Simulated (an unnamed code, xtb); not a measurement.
One start, two levels: CH(SiH3)3, start shape: tetrahedral.

```xyz
14

C      0.1717     0.3639     0.3831
H      0.4965     1.0525     1.1078
Si    -0.1089     1.2369    -1.2085
H      0.1976     2.6754    -1.0437
H      0.7720     0.6617    -2.2495
H     -1.5226     1.0780    -1.6166
Si    -1.3960    -0.4158     0.9384
H     -2.2122    -0.7791    -0.2415
H     -1.0915    -1.6345     1.7210
H     -2.1493     0.5371     1.7840
Si     1.4524    -0.9326     0.1528
H      1.4023    -1.4349    -1.2385
H      2.7899    -0.3590     0.4217
H      1.1982    -2.0499     1.0894
```
Charge 0, spin multiplicity 1.

With GFN2-xTB as run in xtb 6.7.1 the first stationary point (first-order saddle, 116i cm⁻¹; Cs, tetrahedral, probably held by the symmetry of the start) lies 9.78 kcal/mol below the start; after following the imaginary mode down by a further 1.43 kcal/mol, the intended bonds are there, in a shape that is tetrahedral; point group C3v.

Task: What does B3LYP (VWN5)/def2-TZVP, restricted as run in the unnamed code give from the same start?

Result: The same connectivity: the first stationary point (first-order saddle, 96i cm⁻¹; Cs, tetrahedral, probably held by the symmetry of the start) lies 8.00 kcal/mol below the start; after following the imaginary mode down by a further 0.73 kcal/mol, the intended bonds are there, in a shape that is tetrahedral; point group C3.
Bonds (Å): C1–H2 1.098, C1–Si3 1.885, C1–Si7 1.885, C1–Si11 1.885, Si3–H4 1.483, Si3–H5 1.483, Si3–H6 1.484, Si7–H8 1.483, Si7–H9 1.485, Si7–H10 1.483, Si11–H12 1.483, Si11–H13 1.485, Si11–H14 1.483; angles (°): H2–C1–Si3 106.5, H2–C1–Si7 106.5, H2–C1–Si11 106.5, Si3–C1–Si7 112.3, Si3–C1–Si11 112.3, Si7–C1–Si11 112.3, C1–Si3–H4 110.4, C1–Si3–H5 110.0, C1–Si3–H6 111.0, H4–Si3–H5 108.6, H4–Si3–H6 108.5, H5–Si3–H6 108.3, C1–Si7–H8 110.0, C1–Si7–H9 111.0 (the first ones only).  Bonds are judged by distance (1.2 times the sum of covalent radii, 1.32 for bridging hydrogen, 1.5 where pieces are held stiffly; atoms across a flat four-ring of two O, N, S or halogen bridges, and doubly bridged s-block atoms, are not joined).
